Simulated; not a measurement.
Rn2.4+, 83.6 electrons, occupied as [Xe] 4f14 5d(up 5, down 4.6) 6s2 6p4 (fractional occupations, a model configuration). Calculated with a radial shooting solver on a logarithmic mesh with Libxc functionals: scalar-relativistic Kohn-Sham, PBE, spin-polarised, spherical densities, finite nucleus; open shells are filled with parallel spins first (spin-orbit coupling, left out, can overturn this in heavy ions); Fermi nuclear charge, rms radius 5.6915 fm.

Unscreened Slater integrals over Kohn-Sham orbitals (eV). They are taken over the spin-up orbitals.

integral,value
"F0(6p,6p)",11.248
"F2(6p,6p)",6.1922
"F0(6p,6s)",12.250
"G1(6p,6s)",7.7242
"F0(6p,5d)",13.695
"F2(6p,5d)",4.5488
"G1(6p,5d)",1.5365
"G3(6p,5d)",1.3972
"F0(6s,6s)",13.734
"F0(6s,5d)",16.167
"G2(6s,5d)",3.0732
"F0(5d,5d)",22.967
"F2(5d,5d)",12.143
"F4(5d,5d)",8.2023

Derived for the open shells (J is the average intra-shell exchange parameter used in DFT+U). 5d: Racah B = F2/49 - 5 F4/441 = 0.1548 eV, C = 35 F4/441 = 0.6510 eV, C/B = 4.20, F4/F2 = 0.675, J = (F2 + F4)/14 = 1.453 eV. 6p: J = F2/5 = 1.238 eV.

Cost: the run behind this needed 0.39 s on one thread (processor not recorded).
